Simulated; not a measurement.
Isolated molecules relaxed with PBE0-D4/def2-TZVP; ΔE leaves out vibrations. CCSD(T)/CBS is the MP2 limit (def2-TZVPP, def2-QZVPP) plus CCSD(T) − MP2 in def2-TZVPP, frozen cores. Functionals use def2-TZVPP. B3LYP here is the variant with VWN-RPA as its local correlation; programs differ in this. One conformer a species, not always the lowest.

Reaction (redistribution): `CC(=O)OB(F)F` + `C=C[Si](F)(Cl)Cl` → `C=CB(F)F` + `CC(=O)O[Si](F)(Cl)Cl`

Question: Is it downhill or uphill in electronic energy at CCSD(T)/CBS, and by how much? (An estimate is asked.)

Answer: the program gave: Downhill: ΔE = -0.12 eV.

Question: What do these levels give: B3LYP-D4, ωB97M-V, r2SCAN, PBE0, CCSD(T)/def2-SVP, SCS-MP2/def2-QZVPP? (Best estimate.)

Answer: The calculation gave: B3LYP-D4 -0.10, ωB97M-V -0.10, r2SCAN -0.10, PBE0 -0.06, CCSD(T)/def2-SVP 0.08, SCS-MP2/def2-QZVPP -0.12 eV.

Largest T1 diagnostic among the species: 0.014.

At CCSD(T), def2-SVP lies +0.20 eV from the extrapolated value and def2-TZVPP +0.01 eV. Leaving LDA and LC-ωPBE aside and taking each functional with its dispersion term where it has one, the values, not all of them listed here, spread over 0.07 eV, from B97M-V to PBE-D4.

Wall times of runs on species here: PBE0-D4/def2-TZVP vibrational analysis (4 runs), 91 s to 2.8 min each. They ran on 2 to 4 threads of Intel Xeon 6975P-C (where recorded), plus one NVIDIA H100 GPU for one of the runs. Some shared hosts and GPUs; development build.
